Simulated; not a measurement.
Reactions of FH$_{6}$NOSi$_{2}$, SMILES `N[SiH2][SiH](O)F`.

Gas-phase electronic energies from the program, PBE0-D4/def2-TZVP geometries. CCSD(T)/CBS adds triple-zeta CCSD(T) − MP2 to the extrapolated MP2 energy (def2 sets, frozen cores). This one scheme is used for every species. def2 core potentials past Kr. For Ge, Sb outer-core shells are correlated without core-valence functions, which leaves a few kJ/mol of doubt a bond. Scalar relativity is left out up to krypton. One conformer a species, not always the lowest.

| reaction | HF/CBS(def2) (kJ/mol) |
| --- | --- |
| `N[SiH2][SiH](O)F` + `[NH2][SbH][SH]` → `O[SiH](F)[SiH2]S` + `[NH2][SbH][NH2]` | 53 |
| `N[SiH2][SiH](O)F` + `CC(C)OB(S)Cl` → `N[SiH2][SiH](F)S` + `CC(C)OB(O)Cl` | -27 |
| `N[SiH2][SiH](O)F` + `CC(Cl)=C=O` → `O[SiH](F)[SiH2]Cl` + `CC(N)=C=O` | -63 |
| `N[SiH2][SiH](O)F` + `BO` → `BO[SiH](O)F` + `N[SiH3]` | -165 |
| `N[SiH2][SiH](O)F` + `S[SiH2]Cl` → `O[SiH](F)S[SiH2]Cl` + `N[SiH3]` | -98 |
| `N[SiH2][SiH](O)F` + NH₃ → `N[SiH2][SiH](N)O` + H–F | 103 |
| `N[SiH2][SiH](O)F` + `C=N` → `C=N[SiH2]N` + `O[SiH2]F` | -90 |
| `N[SiH2][SiH](O)F` + `[BH2][Al]([CH3])[CH3]` → `C[SiH2][SiH](O)F` + `[BH2][Al]([CH3])[NH2]` | -64 |
| `N[SiH2][SiH](O)F` + `[NH2][GeH2][OH]` → `[OH][GeH2][NH][SiH](O)F` + `N[SiH3]` | -134 |
| `N[SiH2][SiH](O)F` + `N[SiH](O)F` → `N[SiH2]O[SiH](N)F` + `O[SiH2]F` | -177 |

Give the CCSD(T)/CBS values in the same order. (Best estimate.)

The program gave: 44, -24, -53, -127, -90, 87, -66, -60, -121, -147 kJ/mol.

Largest T1 diagnostic: 0.015, for `CC(N)=C=O`.

Wall times of runs on species here (2 to 15 atoms): PBE0-D4/def2-TZVP relaxation (28 runs), 0.76 s to 2.5 min each on 2 to 4 threads, plus one NVIDIA H100 GPU for 5 of the runs; PBE0-D4/def2-TZVP vibrational analysis (20 runs), 1.2 s to 4.6 min each on 2 to 4 threads. They ran on various AMD EPYC, Arm Neoverse and Intel Xeon processors (where recorded). Some hosts and some GPUs were shared, so the times are rough. The program was a development build.
